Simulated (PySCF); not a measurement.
Isomers of C5H10ClNSi2, mass 175.004 u with the commonest isotopes. Method used: PBE0/pcSseg-1 in PySCF (dipole) on a GFN2-xTB geometry, gas phase. One conformer each, none proved a minimum here; rigid rotors.

Problem. Order these by rotational constant B, smallest first.
A. `[CH:1]#[C:2][Si@:3]([Cl:4])([SiH2:5][NH2:6])[C:7](=[CH2:8])[CH3:9]` with C2–Si3–Si5–N6 162°, Si3–Si5–N6–H 176° and -45°, C2–Si3–C7–C8 6°
B. `[N:1]#[C:2][C@@H:3]1[C@@H:4]([Cl:5])[CH2:6][C@H:7]1[SiH2:8][SiH3:9]` with C6–C7–Si8–Si9 169°, C2–C3–C4–Cl5 109°, C3–C4–C6–C7 13°, C4–C6–C7–Si8 -132°, C2–C3–C7–C6 131°
C. `[N:1]#[C:2][Si@@H:3]1[CH2:4][CH2:5][C@@H:6]([Cl:7])[SiH2:8][CH2:9]1` with C2–Si3–C4–C5 -64°, Si3–C4–C5–C6 -62°, C4–C5–C6–Cl7 -57°, C5–C6–Si8–C9 -54°

Solution. B (552.4 MHz), C (686.5 MHz), A (785.0 MHz).

Problem. Order these by out-of-plane moment Σ m c² = (Ia + Ib − Ic)/2, smallest first.
A. `[N:1]#[C:2][C@@H:3]1[C@@H:4]([Cl:5])[CH2:6][C@H:7]1[SiH2:8][SiH3:9]` with C6–C7–Si8–Si9 169°, C2–C3–C4–Cl5 109°, C3–C4–C6–C7 13°, C4–C6–C7–Si8 -132°, C2–C3–C7–C6 131°
B. `[N:1]#[C:2][Si@@H:3]1[CH2:4][CH2:5][C@@H:6]([Cl:7])[SiH2:8][CH2:9]1` with C2–Si3–C4–C5 -64°, Si3–C4–C5–C6 -62°, C4–C5–C6–Cl7 -57°, C5–C6–Si8–C9 -54°
C. `[CH:1]#[C:2][Si@:3]([Cl:4])([SiH2:5][NH2:6])[C:7](=[CH2:8])[CH3:9]` with C2–Si3–Si5–N6 162°, Si3–Si5–N6–H 176° and -45°, C2–Si3–C7–C8 6°

Solution. A (73.31 u·Å²), B (114.82 u·Å²), C (213.26 u·Å²).

Problem. Order these by rotational constant C, largest first.
A. `[N:1]#[C:2][C@@H:3]1[C@@H:4]([Cl:5])[CH2:6][C@H:7]1[SiH2:8][SiH3:9]` with C6–C7–Si8–Si9 169°, C2–C3–C4–Cl5 109°, C3–C4–C6–C7 13°, C4–C6–C7–Si8 -132°, C2–C3–C7–C6 131°
B. `[CH:1]#[C:2][Si@:3]([Cl:4])([SiH2:5][NH2:6])[C:7](=[CH2:8])[CH3:9]` with C2–Si3–Si5–N6 162°, Si3–Si5–N6–H 176° and -45°, C2–Si3–C7–C8 6°
C. `[N:1]#[C:2][Si@@H:3]1[CH2:4][CH2:5][C@@H:6]([Cl:7])[SiH2:8][CH2:9]1` with C2–Si3–C4–C5 -64°, Si3–C4–C5–C6 -62°, C4–C5–C6–Cl7 -57°, C5–C6–Si8–C9 -54°

Solution. B (690.4 MHz), C (625.0 MHz), A (451.6 MHz).

| SMILES | point group | Ia (u·Å²) | Ib (u·Å²) | Ic (u·Å²) | κ | μa (D) | μb (D) | μc (D) |
| --- | --- | --- | --- | --- | --- | --- | --- | --- |
| C#C[Si@](Cl)([SiH2]N)C(=C)C | C1 | 514.69 | 643.81 | 731.99 | -0.35 | 0.91 | 0.10 | 1.16 |
| N#C[C@@H]1[C@@H](Cl)C[C@H]1[SiH2][SiH3] | C1 | 350.69 | 914.90 | 1118.98 | -0.80 | 0.95 | 3.31 | 0.99 |
| N#C[Si@@H]1CC[C@@H](Cl)[SiH2]C1 | C1 | 302.05 | 736.19 | 808.61 | -0.88 | 1.85 | 0.24 | 1.16 |

Cost: 3 timed runs behind this (PBE0/pcSseg-1 NMR shielding; inputs of 19 atoms) needed 56 s to 1.9 min of wall time each, on one thread of Arm Neoverse N1 or Arm Neoverse V1. The hosts were shared with other jobs.
